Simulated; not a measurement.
Trial structure: Trisilylamine, multiplicity 1.

```xyz
13

Si     0.2892     1.6746     0.4747
N      0.0348    -0.0023    -0.1278
Si    -1.5758    -0.4989    -0.4397
Si     1.3231    -1.1336    -0.0258
H     -0.6432     2.5137    -0.2222
H      0.0727     1.6762     1.9286
H      1.6764     2.0390     0.0932
H     -2.3796     0.6379    -1.0027
H     -1.5445    -1.6087    -1.3960
H     -2.2197    -0.9590     0.7992
H      1.3254    -1.7180     1.3156
H      1.0619    -2.1469    -1.0725
H      2.5795    -0.4740    -0.3247
```
Charge 0, spin multiplicity 1.

Task: What does the optimisation end at, by PBE0/def2-TZVP, unrestricted?

Result: After 6 energy evaluations the energy has fallen by 3.89 kcal/mol and the intended bonds are there. The end point (C3v): first-order saddle, 109i cm⁻¹. The lowest imaginary mode moves mainly H9, H8, H13, H12, H5. The symmetry of the start probably held the run here.
Pushed off the saddle, the structure relaxes by a further 0.96 kcal/mol and now the bonds are those of the previous point (now against before: another conformation, H–Si–N–Si torsions 0/60° against 34°). The end point (C3h): minimum.

Final geometry:
Bonds (Å): Si1–N2 1.737, Si1–H5 1.488, Si1–H6 1.487, Si1–H7 1.487, N2–Si3 1.737, N2–Si4 1.737, Si3–H8 1.487, Si3–H9 1.488, Si3–H10 1.487, Si4–H11 1.487, Si4–H12 1.487, Si4–H13 1.488; angles (°): N2–Si1–H5 107.3, N2–Si1–H6 111.5, N2–Si1–H7 111.5, H5–Si1–H6 109.2, H5–Si1–H7 109.2, H6–Si1–H7 108.2, Si1–N2–Si3 120.0, Si1–N2–Si4 120.0, Si3–N2–Si4 120.0, N2–Si3–H8 111.5, N2–Si3–H9 107.3, N2–Si3–H10 111.5, H8–Si3–H9 109.2, H8–Si3–H10 108.2, H9–Si3–H10 109.2, N2–Si4–H11 111.5, N2–Si4–H12 111.5, N2–Si4–H13 107.3, H11–Si4–H12 108.2, H11–Si4–H13 109.2, H12–Si4–H13 109.2.

No other multiplicity that converged ends lower. At the end point <S²> = 0.00. Bonds are judged by distance (1.2 times the sum of covalent radii, 1.32 for bridging hydrogen, 1.5 where pieces are held stiffly; atoms across a flat four-ring of two O, N, S or halogen bridges, and doubly bridged s-block atoms, are not joined).
